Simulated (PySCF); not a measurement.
**How methods differ on the fine-structure interval of At⁵⁰⁺**

At⁵⁰⁺ [Ar] 3d10 4s2 4p5 [4p1/2^2 4p3/2^3, M_J = 3/2] → At⁵⁰⁺ [Ar] 3d10 4s2 4p5 [4p1/2^1 4p3/2^4, M_J = 1/2], as a difference of total energies. All numbers are calculated (PySCF 2.14, the two-component X2C-1e Hamiltonian, in an even-tempered Gaussian basis (16 s from 7.4 bohr⁻², ratio 2.8; 14 p from 9.6 bohr⁻², ratio 2.8; 8 d from 17 bohr⁻², ratio 2.8; 4 f from 44 bohr⁻², ratio 3)). Correlated levels: [Ne] frozen; the 78 highest virtual spinors dropped. "Screened" scales the spin-orbit matrix elements by Boettger's factors to mimic the two-electron term; Breit and QED terms are absent.

| method | fine-structure interval (cm⁻¹) |
| --- | --- |
| GHF (screened spin-orbit) | 1594400 |
| GMP2 (screened spin-orbit) | 1593400 |
| GHF (bare spin-orbit) | 1639100 |
